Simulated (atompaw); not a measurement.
# PBE PAW (atompaw) dataset for cobalt, scalar-relativistic all-electron reference.

atompaw 4.2.0.5 input, output lines left out:

```
Co 27
GGA-PBE scalarrelativistic loggrid 1500 logderivrange -7 5 301
4 4 3 0 0 0
4 0 1
4 1 1
3 2 7
0 0 0
c
c
c
v
c
v
v
v
2
2.80 2.45 2.15 1.60
y
2.5
n
n
y
-0.4
n
custom polynom gramschmidtortho besselshape
3 -0.5 troulliermartins
2.80
2.80
0.85
2.80
1.35
1.35
```

All-electron outer shells of the reference configuration (PBE, scalar-relativistic, ld1.x):

```tsv
shell	level (eV)	outermost node (bohr)	outermost maximum (bohr)
2p	-771.71	–	0.17
3s	-104.26	0.31	0.66
3p	-67.50	0.28	0.68
3d	-10.01	–	0.66
4s	-6.62	0.96	2.26
4p	-2.12	1.05	3.09
```

Q: Does the generator finish with these settings?

A: No. atompaw 4.2.0.5 stopped with "atompaw: The overlap operator has at least one negative eigenvalue!": the overlap operator built from these waves and projectors is not positive definite.

Cost: the atompaw run behind this lasted 10 s of wall time on one thread (processor not recorded).
